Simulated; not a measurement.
The numbers below are computed, except where a source is named.
Question: These are the eigenvalues of the occupied orbitals of an atom or ion with whole-number occupations (eV). Code: a radial shooting solver on a logarithmic mesh with Libxc functionals. Model: Dirac Kohn-Sham, relativistic LDA (MacDonald-Vosko exchange, VWN5 correlation), spin-unpolarised, spherical densities, finite nucleus; Fermi nuclear charge, rms radius of each element as measured or else 0.836 A^(1/3) + 0.57 fm.

orbital  eigenvalue
1s1/2     -115334.0
2s1/2     -22044.61
2p1/2     -21309.76
2p3/2     -17542.47
3s1/2     -5999.626
3p1/2     -5660.140
3p3/2     -4789.297
3d3/2     -4243.499
3d5/2     -4065.263
4s1/2     -1945.112
4p1/2     -1790.663
4p3/2     -1560.491
4d3/2     -1311.627
4d5/2     -1268.602
4f5/2     -939.9317
4f7/2     -928.4434
5s1/2     -832.4512
5p1/2     -768.4541
5p3/2     -702.7399

Which element is it, and in what charge state? The configuration may be excited. Open shells, if any, fill j = l - 1/2 first.

Answer: Z = 92, uranium, charge +24: U24+ in [Xe] 4f14. The list shows which subshells hold electrons but not how many an open one holds; the 1s level, -4238.4 hartree, gives Z - s = 92.1 by -(Z - s)^2/2, which with screening and relativity narrows Z to a few neighbours, and the depths of the outer levels then fix element, charge and occupations together.

The run behind this took 0.15 s of wall time on one thread (processor not recorded).
